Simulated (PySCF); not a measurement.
Species: Cu(SMe2)I, C2H6CuIS (singlet state).
Z-matrix (Å and degrees, PBE0-D3(BJ)/def2-SVP geometry), rows numbered from 1:
```
Cu
S   1  2.2124
C   2  1.8093  1  103.02
C   2  1.8084  1  103.03  3  -104.56
H   3  1.0983  2  111.05  1   -49.06
H   3  1.0992  2  109.54  1  -171.58
H   3  1.0980  2  106.87  1    70.11
H   4  1.0982  2  111.12  1    48.87
H   4  1.0992  2  109.58  1   171.42
H   4  1.0979  2  106.85  1   -70.28
I   1  2.3982  2  175.30  3    52.66
```

The closed-shell ground state was solved at several levels (PySCF, density fitting, gas phase). Atoms past krypton carry effective core potentials; spin–orbit coupling is left out.

```json
{"level": "B3LYP/pcSseg-1 (pcSseg-2 on Cu, def2-TZVP on I)", "basis functions": "211", "total energy (Eh)": "-2416.5214", "HOMO (eV)": "-5.91", "LUMO (eV)": "-0.67", "gap (eV)": "5.24", "dipole (D)": "8.38"}
{"level": "PBE/pcSseg-1 (pcSseg-2 on Cu, def2-TZVP on I)", "basis functions": "211", "total energy (Eh)": "-2415.8180", "HOMO (eV)": "-5.05", "LUMO (eV)": "-1.36", "gap (eV)": "3.69", "dipole (D)": "7.93"}
{"level": "wB97X-D/def2-SVPD", "basis functions": "184", "total energy (Eh)": "-2416.0203", "HOMO (eV)": "-7.92", "LUMO (eV)": "0.91", "gap (eV)": "8.83", "dipole (D)": "8.65"}
```

Estimate the row for PBE0/pcSseg-1 (pcSseg-2 on Cu, def2-TZVP on I), a basis of 211 functions; the other rows only guide the guess.

Total energy -2415.8785 Eh, HOMO -6.14 eV, LUMO -0.45 eV, gap 5.69 eV, dipole 8.51 D.

Over all these levels, which gives the widest orbital gap and which the narrowest?

wB97X-D/def2-SVPD (range-separated hybrid) has the widest, 8.83 eV, and PBE/pcSseg-1 (pcSseg-2 on Cu, def2-TZVP on I) (GGA) the narrowest, 3.69 eV. Functional and basis both differ between the two, so the spread mixes both effects.

In the pcSseg-1 (pcSseg-2 on Cu, def2-TZVP on I) basis, how does the gap go with the fixed share of exact exchange?

PBE (0 %) 3.69 eV; B3LYP (20 %) 5.24 eV; PBE0 (25 %) 5.69 eV. Each rise in the share widens the gap here.

How far do the dipole and the HOMO energy spread over the levels?

The dipole runs from 7.93 to 8.65 D (mean 8.37 D) and the HOMO from -7.92 to -5.05 eV.

wB97X-D is run here without its empirical dispersion term; that term would change no orbital, density or response property at a fixed geometry.

Run times: 4 timed runs behind this (inputs of 11 atoms) took 88 s to 5.8 min of wall time each, on one thread of Intel Xeon at 2.5 GHz. For example: TDDFT wB97X-D/def2-SVPD, 5.8 min. The hosts were shared with other jobs, which can slow a run.
